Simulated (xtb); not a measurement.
H$_{2}$Cl$_{3}$NTi, triplet, geometry from GFN2-xTB of the parent state (such geometries of metal compounds can be far from the true shape) (another spin typed on purpose, not shown lowest).

xtb was given this input:
```
$ xtb mol.xyz --gfn 2 --chrg 0 --uhf 2 --json

# file mol.xyz
7

Ti    -0.13937091    -0.24600478    -0.03069779
Cl     1.81546559    -0.40073557    -0.86150818
Cl     0.06558105     0.32640835     2.01346250
Cl    -1.09675410     1.40177927    -0.99077141
N     -1.07131466    -1.79322522    -0.21542631
H     -0.79360286    -2.60218848    -0.77409091
H     -1.97400768    -1.99981506     0.21731681
```

Question: What is the computed dipole moment (GFN2-xTB in xtb)?

Answer: 3.91 D

Question: What total energy does GFN2-xTB give?

Answer: -19.2749 Eh

Question: Predict the partial charges in atom order from GFN2-xTB.

Answer: Ti1 0.53, Cl2 -0.20, Cl3 -0.18, Cl4 -0.18, N5 -0.38, H6 0.21, H7 0.20
